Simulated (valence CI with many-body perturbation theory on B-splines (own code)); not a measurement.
# E1 line list for Bh CIII

Calculated by valence CI with perturbative core correlation (CI+MBPT): three valence electrons over a frozen Dirac-Fock core [He], a basis of 11 s, 11 p, 9 d, 7 f, 5 g, 2 h, 1 i functions for each j, with the one-electron correlation potential Σ1 (screened to all orders), the two-electron term Σ2, the three-electron term Σ3, Breit, model QED; selected single and double excitations, second order for the rest (own B-spline code, finite nucleus).

The last digits are not significant, and no measured levels were compared; by estimate large intervals hold to a few tenths of a per cent, small ones and those within an open d or f shell to about a per cent.

Lines 51 to 100 of 269 in falling wavelength, among levels below 38342 eV, chosen from the strongest by gf and those to the six lowest levels. Wavelengths and rates use the calculated energies. Electric multipoles are in the length gauge, E1 and E2 with the static RPA response of the core. Weak lines are less certain than strong ones. Lines between different terms over intervals too small for the method are left out, as are lines whose strength nearly cancels. The highest levels of a list are the least certain.

Levels are named by their leading jj configuration (3d3/2^4 stands for four electrons in 3d with j = 3/2), which in mixed levels can hold well under half, so a name can repeat and another be missing. Letters in brackets count levels of one name in rising energy.

```
λ vac (Å)                       Upper                       Lower   A (s⁻¹)  S (a.u.) with core polarisation  S without
    4.463  (2s 2p1/2 3p3/2) J=3/2 [a]     (2s 2p1/2 3s) J=1/2 [a]  7.77e+13                         1.36e-02   1.36e-02
    4.460          (2s^2 3p3/2) J=3/2             (2s^2 3s) J=1/2  8.61e+13                         1.51e-02   1.51e-02
    4.458      (2s 2p1/2 3p3/2) J=5/2         (2s 2p1/2 3s) J=3/2  8.59e+13                         2.25e-02   2.25e-02
    4.440  (2s 2p1/2 3p3/2) J=3/2 [b]         (2s 2p1/2 3s) J=3/2  3.89e+13                         6.73e-03   6.73e-03
    1.967       (2p1/2^2 4p1/2) J=1/2       (2p1/2^2 3d3/2) J=3/2  1.73e+14                         1.30e-03   1.30e-03
    1.966  (2s 2p1/2 4p1/2) J=1/2 [a]  (2s 2p1/2 3d3/2) J=3/2 [a]  1.68e+14                         1.26e-03   1.26e-03
    1.965      (2s 2p1/2 4p1/2) J=3/2      (2s 2p1/2 3d3/2) J=5/2  1.29e+14                         1.94e-03   1.94e-03
    1.965          (2s^2 4p1/2) J=1/2          (2s^2 3d3/2) J=3/2  1.72e+14                         1.29e-03   1.29e-03
    1.961         (2s 2p1/2 4s) J=3/2  (2s 2p1/2 3p3/2) J=3/2 [b]  1.01e+14                         1.50e-03   1.50e-03
    1.960          (2p1/2^2 4s) J=1/2       (2p1/2^2 3p3/2) J=3/2  4.51e+14                         3.35e-03   3.35e-03
    1.958     (2s 2p1/2 4s) J=1/2 [a]  (2s 2p1/2 3p3/2) J=3/2 [a]  4.29e+14                         3.18e-03   3.18e-03
    1.958         (2s 2p1/2 4s) J=3/2      (2s 2p1/2 3p3/2) J=5/2  3.47e+14                         5.13e-03   5.13e-03
    1.958     (2s 2p1/2 4s) J=1/2 [b]      (2s 2p1/2 3p3/2) J=1/2  1.96e+14                         1.45e-03   1.45e-03
    1.956             (2s^2 4s) J=1/2          (2s^2 3p3/2) J=3/2  4.65e+14                         3.44e-03   3.44e-03
    1.956     (2s 2p1/2 4s) J=1/2 [b]  (2s 2p1/2 3p3/2) J=3/2 [b]  2.59e+14                         1.91e-03   1.91e-03
    1.746  (2s 2p1/2 4f5/2) J=5/2 [b]  (2s 2p1/2 3d5/2) J=5/2 [b]  6.89e+13                         1.09e-03   1.09e-03
    1.743  (2s 2p1/2 4f5/2) J=5/2 [a]  (2s 2p1/2 3d5/2) J=5/2 [a]  9.41e+13                         1.48e-03   1.48e-03
    1.742      (2s 2p1/2 4f5/2) J=7/2      (2s 2p1/2 3d5/2) J=7/2  9.21e+13                         1.92e-03   1.92e-03
    1.742          (2s^2 4f5/2) J=5/2          (2s^2 3d5/2) J=5/2  9.87e+13                         1.55e-03   1.55e-03
    1.729  (2s 2p1/2 4f7/2) J=7/2 [a]  (2s 2p1/2 3d5/2) J=5/2 [b]  7.85e+13                         1.60e-03   1.60e-03
    1.721      (2s 2p1/2 4f7/2) J=5/2      (2s 2p1/2 3d5/2) J=3/2  1.34e+15                         2.01e-02   2.01e-02
    1.719  (2s 2p1/2 4f7/2) J=7/2 [b]  (2s 2p1/2 3d5/2) J=5/2 [b]  1.34e+15                         2.68e-02   2.68e-02
    1.718      (2s 2p1/2 4f7/2) J=5/2  (2s 2p1/2 3d5/2) J=5/2 [b]  1.59e+14                         2.38e-03   2.38e-03
    1.716  (2s 2p1/2 4f7/2) J=7/2 [a]  (2s 2p1/2 3d5/2) J=5/2 [a]  1.46e+15                         2.91e-02   2.91e-02
    1.715          (2s^2 4f7/2) J=7/2          (2s^2 3d5/2) J=5/2  1.52e+15                         3.04e-02   3.04e-02
    1.715      (2s 2p1/2 4f7/2) J=9/2      (2s 2p1/2 3d5/2) J=7/2  1.53e+15                         3.81e-02   3.81e-02
    1.715  (2s 2p1/2 4f7/2) J=7/2 [b]      (2s 2p1/2 3d5/2) J=7/2  1.28e+14                         2.54e-03   2.54e-03
    1.707  (2s 2p1/2 4f7/2) J=7/2 [b]  (2s 2p1/2 3d5/2) J=5/2 [a]  7.08e+13                         1.39e-03   1.39e-03
    1.655       (2p1/2^2 4d3/2) J=3/2       (2p1/2^2 3p3/2) J=3/2  1.41e+14                         1.26e-03   1.26e-03
    1.653  (2s 2p1/2 4d3/2) J=3/2 [a]  (2s 2p1/2 3p3/2) J=3/2 [a]  1.36e+14                         1.22e-03   1.22e-03
    1.652      (2s 2p1/2 4d3/2) J=5/2      (2s 2p1/2 3p3/2) J=5/2  1.24e+14                         1.66e-03   1.66e-03
    1.650          (2s^2 4d3/2) J=3/2          (2s^2 3p3/2) J=3/2  1.43e+14                         1.27e-03   1.27e-03
    1.625  (2s 2p1/2 4f5/2) J=5/2 [a]  (2s 2p1/2 3d3/2) J=3/2 [b]  1.25e+14                         1.59e-03   1.59e-03
    1.617      (2s 2p1/2 4f5/2) J=3/2      (2s 2p1/2 3d3/2) J=1/2  1.16e+15                         9.69e-03   9.69e-03
    1.616  (2s 2p1/2 4f5/2) J=5/2 [b]  (2s 2p1/2 3d3/2) J=3/2 [b]  1.18e+15                         1.47e-02   1.47e-02
    1.616      (2s 2p1/2 4f5/2) J=3/2  (2s 2p1/2 3d3/2) J=3/2 [b]  3.54e+14                         2.95e-03   2.95e-03
    1.613  (2s 2p1/2 4f5/2) J=5/2 [a]  (2s 2p1/2 3d3/2) J=3/2 [a]  1.42e+15                         1.76e-02   1.76e-02
    1.613          (2s^2 4f5/2) J=5/2          (2s^2 3d3/2) J=3/2  1.52e+15                         1.89e-02   1.89e-02
    1.612      (2s 2p1/2 4f5/2) J=7/2      (2s 2p1/2 3d3/2) J=5/2  1.53e+15                         2.53e-02   2.53e-02
    1.612  (2s 2p1/2 4f5/2) J=5/2 [b]      (2s 2p1/2 3d3/2) J=5/2  2.56e+14                         3.18e-03   3.18e-03
    1.605  (2s 2p1/2 4f5/2) J=5/2 [b]  (2s 2p1/2 3d3/2) J=3/2 [a]  1.12e+14                         1.37e-03   1.37e-03
    1.602      (2s 2p1/2 4d5/2) J=3/2      (2s 2p1/2 3p3/2) J=1/2  5.76e+14                         4.67e-03   4.67e-03
    1.601  (2s 2p1/2 4d5/2) J=5/2 [b]  (2s 2p1/2 3p3/2) J=3/2 [b]  6.48e+14                         7.88e-03   7.88e-03
    1.601      (2s 2p1/2 4d5/2) J=3/2  (2s 2p1/2 3p3/2) J=3/2 [b]  1.79e+14                         1.45e-03   1.45e-03
    1.600  (2s 2p1/2 4d5/2) J=5/2 [a]  (2s 2p1/2 3p3/2) J=3/2 [a]  7.69e+14                         9.33e-03   9.33e-03
    1.600      (2s 2p1/2 4d5/2) J=7/2      (2s 2p1/2 3p3/2) J=5/2  7.72e+14                         1.25e-02   1.25e-02
    1.599  (2s 2p1/2 4d5/2) J=5/2 [b]      (2s 2p1/2 3p3/2) J=5/2  1.19e+14                         1.44e-03   1.44e-03
    1.598          (2s^2 4d5/2) J=5/2          (2s^2 3p3/2) J=3/2  7.67e+14                         9.27e-03   9.27e-03
    1.481          (2s^2 2p3/2) J=3/2          (2s 2p1/2^2) J=1/2  4.12e+12                         2.64e-05   2.65e-05
    1.364      (2s 2p1/2 4p1/2) J=3/2     (2s 2p1/2 3s) J=1/2 [b]  2.25e+14                         1.13e-03   1.13e-03
```

Cost: the run behind this took 2 min (wall time) on one thread of Arm Neoverse V1. The host was shared with other jobs, which can slow a run.
